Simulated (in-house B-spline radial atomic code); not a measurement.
RPA and G0W0 for O7+, 1s1, highest spin, as one setting changes: the share of exact exchange in the PBE hybrid start. A dash marks a level of low quasi-particle weight. Computed with a B-spline radial code for spherical atoms: all electrons, non-relativistic, point nucleus, each spin shell either full or empty, empty states to l = 9 with an (l + 1/2)⁻⁴ tail; G0W0 by contour deformation at full frequency.

Relativity, left out, deepens the 1s level by about Z⁴α²/8 hartree.

With one electron the exact correlation energy is zero, so what RPA and GW give is self-correlation.

| share of exact exchange in the PBE hybrid start | mean-field level (eV) | G0W0 level (eV) | RPA correlation (Eh) |
| --- | --- | --- | --- |
| 0 | -820.01 | 1s up -870.42 | -0.022992 |
| 0.1 | -825.10 | 1s up -870.44 | -0.022852 |
| 0.2 | -830.19 | 1s up -870.46 | -0.022713 |
| 0.3 | -835.29 | 1s up -870.49 | -0.022576 |
| 0.4 | ? | ? | ? |
| 0.5 | ? | ? | ? |
| 0.6 | -850.59 | 1s up -870.55 | -0.022178 |
| 0.7 | -855.70 | 1s up -870.56 | -0.022049 |
| 0.8 | -860.81 | 1s up -870.58 | -0.021922 |
| 0.9 | -865.93 | 1s up -870.60 | -0.021797 |
| 1 | -871.04 | 1s up -870.61 | -0.021673 |

Task: What belongs in the row for 0.5?

Result: mean-field level (eV): -845.49; G0W0 level (eV): 1s up -870.53; RPA correlation (Eh): -0.022309.

Task: What belongs in the row for 0.4?

Result: mean-field level (eV): -840.39; G0W0 level (eV): 1s up -870.51; RPA correlation (Eh): -0.022442.

Task: At what share of exact exchange does G0W0 leave the highest level unchanged?

Result: Near 0.99, where the shift changes sign (-4.667 eV at 0.9, +0.435 eV at 1).

Time and hardware: 11 timed runs behind this needed 0.3 s of wall time each, on one thread (processor not recorded).
